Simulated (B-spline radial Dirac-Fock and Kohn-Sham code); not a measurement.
Radiative decay of the L3 hole in Fm⁷⁺

System: the Fm⁷⁺ ion, [Rn] 5f7.

Input of the calculation (task.json; shells as n, l, electrons):

```json
{"items": [{
  "Z": 100,
  "q": 7,
  "cfg": [[1, 0, 2], [2, 0, 2], [2, 1, 6], [3, 0, 2], [3, 1, 6], [3, 2, 10], [4, 0, 2], [4, 1, 6], [4, 2, 10], [4, 3, 14], [5, 0, 2], [5, 1, 6], [5, 2, 10], [5, 3, 7], [6, 0, 2], [6, 1, 6]],
  "A": 257,
  "rrms": 5.8852,
  "do": ["binding", "quiet", "decay"],
  "holes": ["K", "L1", "L2", "L3", "M1", "M2", "M3", "M4", "M5", "N1", "N2", "N3", "N4", "N5", "N6", "N7"]
}]}
```

Launch: `python xray_run.py task.json out`

Method: independent-particle radiative and Coulomb Auger rates from relativistic LDA hole-state orbitals, with Dirac-Fock energies. Computed with an atomic code on a B-spline grid.

```tsv
line	multipole	energy (eV)	width (meV)	share (%)
Lℓ	E1	13649.6	269	5.08
L3-M2	E2	14079.5	3.59	0.0679
L3-M3	E2	15449.4	3.32	0.0628
Lα2	E1	16110.2	396	7.50
Lα1	E1	16370.5	3480	65.8
Lβ6	E1	18906.6	69.8	1.32
Lβ15	E1	19794.2	82.1	1.55
Lβ2	E1	19860.9	762	14.4
L3-N6	E2	20274.6	1.45	0.0275
L3-N7	E2	20292.5	7.93	0.150
Lβ7	E1	20410.8	19.3	0.366
L3-O4	E1	20719.2	18.1	0.342
Lβ5	E1	20734.0	169	3.19
L3-P1	E1	20821.0	4.63	0.0877
```

The listed lines hold 99.9 % of the radiative rate. The radiative width is 5.29 eV in the length form and 5.37 eV in the velocity form; the two differ because the transition energies are not eigenvalue differences of the potential that gave the orbitals.
